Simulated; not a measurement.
Correlation energies from several functionals, in hartree. Species: Cs44+ [Ne] 3s1; Am [Rn] 5f7 7s2. Calculated with a radial shooting solver on a logarithmic mesh with Libxc functionals: non-relativistic Kohn-Sham, exchange-only PBE, spin-polarised, spherical densities, point nucleus. Every spin shell is full or empty, so the densities are truly spherical. Functionals are evaluated on that one density, not self-consistently.

functional     Cs44+       Am
PW92         -1.4023  -10.013
PZ           -1.4061  -10.017
Wigner      -0.57533  -5.0405
Chachiyo     -1.3930  -9.9019
PBE         -0.46215  -5.9685
LYP         -0.55708  -5.1552
AM05         -1.2708  -9.4676
OP (B88)    -0.53425  -5.0614
SCAN        -0.46992  -6.0384
r2SCAN      -0.47502  -6.0504
Tao-Mo      -0.42619  -5.8520

Cost: of two timed runs behind this, the shorter took 0.09 s of wall time and the longer 0.36 s, on one thread (processor not recorded).
